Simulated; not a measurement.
The same redistribution along the group V, Nb, Ta.

Gas-phase electronic energies from the program, PBE0-D4/def2-TZVP geometries. CCSD(T)/CBS is the MP2 limit (def2-TZVPP, def2-QZVPP) plus CCSD(T) − MP2 in def2-TZVPP, frozen cores. Elements past krypton have def2 core potentials. For Nb, Ta, V outer-core shells are correlated without core-valence functions, which leaves a few kJ/mol of doubt a bond. Scalar relativity is left out up to krypton. Each species was taken in one conformer, which may not be the lowest.

```tsv
reaction	MP2/CBS(def2) (kJ/mol)
`[O]=[V]([OH])([OH])[Cl]` + `[CH3][Al]([OH])[SiH3]` → `[O]=[V]([OH])([OH])[OH]` + `[CH3][Al]([SiH3])[Cl]`	17
`[O]=[Nb]([OH])([OH])[Cl]` + `[CH3][Al]([OH])[SiH3]` → `[O]=[Nb]([OH])([OH])[OH]` + `[CH3][Al]([SiH3])[Cl]`	11
`[O]=[Ta]([OH])([OH])[Cl]` + `[CH3][Al]([OH])[SiH3]` → `[O]=[Ta]([OH])([OH])[OH]` + `[CH3][Al]([SiH3])[Cl]`	15
```

(1) Give the CCSD(T)/CBS values in the same order. (An estimate is asked.)

Largest T1 diagnostic: 0.032, for `[O]=[V]([OH])([OH])[OH]`, so its coupled-cluster energy is less sure.

Results:

(1) The program gave: -4, 3, 10 kJ/mol.

Wall-clock times of runs on species here (7 to 11 atoms): PBE0-D4/def2-TZVPP single point (8 runs), 1.9 to 3.7 s each; CCSD(T)/def2-TZVPP single point (8 runs), 37 s to 4.5 min each. They ran on 2 to 4 threads of various AMD EPYC, Arm Neoverse and Intel Xeon processors (where recorded). Some hosts were shared with other jobs. The program was a development build.
